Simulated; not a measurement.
The same path of CH3ClOSi (7 atoms, charge 0, multiplicity 1) was run 3 times with different band settings. Lost on the way: C2–O3, C2–H5. Made: O3–H5.

Theory: UKS PBE0-D4/def2-SVP.

Relaxed end points:

```xyz
7
Properties=species:S:1:pos:R:3
Cl -0.702 -1.712 1.373
C 0.385 -0.690 0.411
O 0.149 -0.720 -0.982
Si -0.219 0.837 -0.390
H 1.422 -0.900 0.702
H -1.653 1.195 -0.308
H 0.680 1.923 -0.851
```

```xyz
7
Properties=species:S:1:pos:R:3
Cl -0.521 -1.600 2.036
C -0.716 -0.063 1.408
O 0.609 -0.623 -1.226
Si -0.152 0.513 -0.277
H 1.488 -0.907 -0.961
H -1.375 0.920 -1.018
H 0.728 1.692 -0.007
```

Common settings: climbing image yes; spring 5.0 eV/Å²; optimiser quadratic models (default); start path through a guess of the saddle point; end points relaxed.

| run | movable images | force threshold | iteration limit |
| --- | --- | --- | --- |
| 1 | 9 | 0.05 eV/Å | 46 |
| 2 | 9 | 0.2 eV/Å | 48 |
| 3 | 3 | 0.05 eV/Å | 60 |

Task: What does each run give, and how far can it be trusted?

Result: Run 1: converged after 16 iterations, highest image 2.753 eV above the first end. A vibrational analysis at the climbing image gives one clearly imaginary mode, 1416i cm⁻¹: a first-order saddle point.
Run 2: converged after 14 iterations, highest image 2.754 eV above the first end. The threshold of 0.2 eV/Å is loose, so the images may lie well off the minimum-energy path. Another band between the same ends (9 images) ends at a top of the same energy, where a vibrational analysis finds 1 clearly imaginary mode.
Run 3: converged after 15 iterations, highest image 2.753 eV above the first end. Neighbouring images differ by up to 1.7 eV, so the band resolves the path poorly. Another band between the same ends (9 images) ends at a top of the same energy, where a vibrational analysis finds 1 clearly imaginary mode. So few images can step over the top or miss a turn of the path.
The orbitals stay closed-shell, which can raise the energy where a bond breaks towards radicals; this wasn't checked here.

Wall-clock times: PBE0-D4/def2-SVP relaxation (2 runs, 7 atoms), 16 to 69 s each; PBE0-D4/def2-SVP vibrational analysis, 48 s; PBE0-D4/def2-SVP path search (3 runs, 7 atoms), 2.2 to 6.3 min each. They ran on 2 threads of Arm Neoverse V2. Launch command: `dft run input.yaml --threads 2 --pin off --max-ram 3072MiB --backend cpu --events-out ev --progress --plain --runs-dir out`. This isn't a like-for-like benchmark. The hosts were shared, so the times are rough. The program was a development build.
